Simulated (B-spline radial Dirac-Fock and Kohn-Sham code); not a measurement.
## W⁷⁺: photoemission with 2370 eV photons

System: W⁷⁺, 1s2 2s2 2p6 3s2 3p6 3d10 4s2 4p6 4d10 4f13 5s2 5p6.

Model: Dirac-Hartree-Slater photoionisation with all multipoles and Dirac-Fock thresholds. Program: an atomic code on a B-spline grid. The asymmetry parameter β is from the dipole term alone. Kinetic energies are from the vacuum level. Open shells are spread statistically over j, without multiplet splitting.

The last column is dσ/dΩ = σ/(4π) · [1 − (β/2) P₂(cos θ)] at θ = 90° from the beam of unpolarised light.

| subshell | electrons | binding (eV) | kinetic (eV) | σ (kb) | β | dσ/dΩ (kb/sr) |
| --- | --- | --- | --- | --- | --- | --- |
| 3d3/2 | 4 | 1993.4 | 376.6 | 247 | 0.71 | 23.1 |
| 3d5/2 | 6 | 1931.1 | 438.9 | ? | ? | ? |
| 4s | 2 | 721.5 | 1648.5 | 12.9 | 1.93 | 1.52 |
| 4p1/2 | 2 | 617.7 | 1752.3 | 15.7 | 1.66 | 1.77 |
| 4p3/2 | 4 | 549.4 | 1820.6 | 34.1 | 1.67 | 3.85 |
| 4d3/2 | 4 | 378.2 | 1991.8 | 35.7 | 1.36 | 3.81 |
| 4d5/2 | 6 | 365.6 | 2004.4 | 50.3 | 1.35 | 5.35 |
| 4f5/2 | 5.57 | 150.9 | 2219.1 | 11.9 | 1.05 | 1.20 |
| 4f7/2 | 7.43 | 148.4 | 2221.6 | 15.1 | 1.03 | 1.51 |
| 5s | 2 | 189.5 | 2180.5 | 2.71 | 1.93 | 0.320 |
| 5p1/2 | 2 | 153.2 | 2216.8 | 2.90 | 1.72 | 0.330 |
| 5p3/2 | 4 | 141.4 | 2228.6 | 6.09 | 1.72 | 0.693 |

Question: What are σ and β for 3d5/2?

Answer: σ = 351 kb, the largest of all subshells and 45 % of the total, and β = 0.84, which gives dσ/dΩ = 33.8 kb/sr.

Run: 8.0 s of CPU time on 1 thread of Neoverse-N1 (shared host), peak memory 0.38 GiB.

Values without a named source are computed, but for edge energies of neutral atoms, which are taken from tables.
